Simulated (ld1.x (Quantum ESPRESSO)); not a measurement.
**Building the PAW potential for manganese (PBE, scalar-relativistic).**

ld1.x (Quantum ESPRESSO) 7.5 input, shortened:

```
&input
   title='Mn', zed=25., rel=1, dft='PBE', iswitch=3,
   config='[Ar] 3d5 4s2 4p0'
 /
 &inputp
   pseudotype=3, lpaw=.true., tm=.true., lloc=-2, rcloc=1.55,
   nlcc=.true., rcore=1.40,
   which_augfun='PSQ', rmatch_augfun_nc=.true.
 /
6
3S  1  0   2.00   0.00  1.25  1.60  0.0
4S  2  0   2.00   0.00  1.25  1.60  0.0
3P  2  1   6.00   0.00  1.35  1.45  0.0
4P  3  1   0.00   0.00  1.35  1.45  0.0
3D  3  2   5.00   0.00  1.65  1.95  0.0
3D  3  2   0.00   2.65  1.65  1.95  0.0
 &test
   configts(1)='3s2 3p6 3d5 4s2 4p0'
 /
```

All-electron outer shells of the reference configuration (PBE, scalar-relativistic, ld1.x):

```json
{"shell": "2s", "level (eV)": "-743.95", "outermost node (bohr)": "0.08", "outermost maximum (bohr)": "0.23"}
{"shell": "2p", "level (eV)": "-630.19", "outermost node (bohr)": "–", "outermost maximum (bohr)": "0.19"}
{"shell": "3s", "level (eV)": "-85.88", "outermost node (bohr)": "0.34", "outermost maximum (bohr)": "0.74"}
{"shell": "3p", "level (eV)": "-54.59", "outermost node (bohr)": "0.31", "outermost maximum (bohr)": "0.75"}
{"shell": "3d", "level (eV)": "-6.77", "outermost node (bohr)": "–", "outermost maximum (bohr)": "0.76"}
{"shell": "4s", "level (eV)": "-5.11", "outermost node (bohr)": "1.05", "outermost maximum (bohr)": "2.51"}
{"shell": "4p", "level (eV)": "-1.37", "outermost node (bohr)": "1.16", "outermost maximum (bohr)": "3.43"}
```

(1) Estimate the cutoffs (Ry, on a coarse ladder) from which the occupation-weighted sum of valence levels, in a spherical-Bessel basis at the reference potential, stays within 10 and 1 mRy of its value at 400 Ry.

(2) What does a ghost test show?

(3) Is the overlap operator S = 1 + Σ q|β⟩⟨β| positive definite (Bessel basis up to 400 Ry)?

Results:

(1) 40 Ry and 70 Ry.

(2) No extra level below or beside the all-electron valence levels (s, p, d, f tested).

(3) Yes: its lowest eigenvalue is 0.09 (s channel).

Its largest configuration-test error is -18 meV (3s1 3p6 3d5 4s2 4p0). 3 of 7 tests not solved or not reliable. Not counted: 3s2 3p6 3d5 4s0 4p0 (pseudo-atom not self-consistent, printed error -1809 eV); 3s2 3p6 3d4 4s0 4p0 (solver errors, printed error -1267 eV); 3s2 3p6 3d4 4s2 4p0 (solver errors, printed error -2292 eV).

The run behind this took 7.3 s (wall time) on one thread (processor not recorded).
